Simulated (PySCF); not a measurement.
## Computed structure and properties of [At3]−

System: [At3]− (triplet); start: displaced along the imaginary mode (Cs). Method: PySCF 2.14.0, UKS B3LYP, At def2-SVP with ECP60; non-relativistic Hamiltonian with scalar-relativistic core potentials where named; density fitting; no spin-orbit coupling.

Input of the relaxation:

```python
mol = gto.M(atom='''
At     2.40602    -0.07855     0.00000
At    -1.27102     1.71186     0.00000
At    -1.13499    -1.63331    -0.00000''',
    basis={'At': 'def2-SVP'},
    ecp={'At': 'def2-SVP'},
    charge=-1, spin=2)
mf = dft.UKS(mol, xc='B3LYP')
mf.grids.atom_grid = (50, 194)
mf = mf.density_fit()  # fitting sets: At def2-universal-JKFIT
mf.conv_tol = 1e-08; mf.max_cycle = 55
mf.kernel(dm0)  # dm0: converged density of the start geometry
# quasi-Newton relaxation in Cartesian coordinates to a largest gradient under 0.00045 Eh/bohr, steps kept in the point group
```

Run from Python with OMP_NUM_THREADS=2; the lines above give its settings. Where DIIS fails, smearing, a level shift and second-order steps follow.
It took 41 s on 2 threads of Arm Neoverse V1, with other jobs on the host, from the converged density of the start.

Course of the relaxation:

```json
{"step": "0", "energy above end (eV)": "0.3625", "largest force component within the symmetry (eV/Å)": "0.499"}
{"step": "1", "energy above end (eV)": "0.2954", "largest force component within the symmetry (eV/Å)": "0.352"}
{"step": "2", "energy above end (eV)": "0.1382", "largest force component within the symmetry (eV/Å)": "0.236"}
{"step": "3", "energy above end (eV)": "0.1217", "largest force component within the symmetry (eV/Å)": "0.241"}
{"step": "4", "energy above end (eV)": "0.0853", "largest force component within the symmetry (eV/Å)": "0.230"}
{"step": "5", "energy above end (eV)": "0.0316", "largest force component within the symmetry (eV/Å)": "0.214"}
{"step": "6", "energy above end (eV)": "0.0131", "largest force component within the symmetry (eV/Å)": "0.171"}
{"step": "7", "energy above end (eV)": "0.0074", "largest force component within the symmetry (eV/Å)": "0.123"}
{"step": "8", "energy above end (eV)": "0.0039", "largest force component within the symmetry (eV/Å)": "0.088"}
{"step": "9", "energy above end (eV)": "0.0006", "largest force component within the symmetry (eV/Å)": "0.039"}
{"step": "10", "energy above end (eV)": "0.0000", "largest force component within the symmetry (eV/Å)": "0.004"}
```

Relaxed geometry (C2v):

```xyz
3

At    2.8097   -0.8355    0.0000
At   -2.1528    1.9898    0.0000
At   -0.6569   -1.1543    0.0000
```

```tsv
contact	Å
At3–At1	3.481
At3–At2	3.482
At2–At1	5.710
```

On the finer grid (75, 302):

```json
{
  "HOMO": "-1.90 eV",
  "LUMO": "-0.48 eV",
  "Dipole about the centre of mass": "1.26 D",
  "Spin squared": "2.003",
  "Set of Mulliken populations of At1 outside the core potential": "s 4.00, p 11.40, d 10.01",
  "D3(BJ) dispersion energy (not in the energies)": "-0.232 eV"
}
```

| atom | Mulliken (e) | Löwdin (e) | spin (e) |
| --- | --- | --- | --- |
| At1 | -0.41 | -0.41 | 0.59 |
| At2 | -0.41 | -0.41 | 0.59 |
| At3 | -0.19 | -0.18 | 0.82 |

On the grid (50, 194), as all that follows. Harmonic modes: a minimum within the noise of the softest modes; lowest 19 cm⁻¹ (negative: unstable), highest 71 cm⁻¹, zero-point energy 0.010 eV.

One start shape was tried, so this needn't be the lowest isomer.

Open shells may have lower solutions than the one found.
